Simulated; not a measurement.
Harmonic frequencies (cm⁻¹) at PBE0-D4/def2-TZVP from the program: 28, 52, 109, 179, 218, 263, 308, 363, 496, 518, 626, 642, 784, 807, 831, 861, 912, 927, 936, 951, 983, 2230, 2239, 2249, 2255, 3915, 3923.

Each molecule was computed in one conformer, which needn't be the lowest.

Question: Which molecule is it?
A. `O[SiH](O)S[SiH3]`
B. `C[SiH](F)[SiH2]F`
C. `O[SiH2]O[SiH2]S`
D. `C[SiH2][SiH2]Cl`

Answer: A.

Wall-clock times of runs on species here: PBE0-D4/def2-TZVP vibrational analysis (4 runs), 2.2 to 7.8 min each. They ran on 2 to 4 threads of Arm Neoverse V1 (where recorded). Some shared hosts; development build.
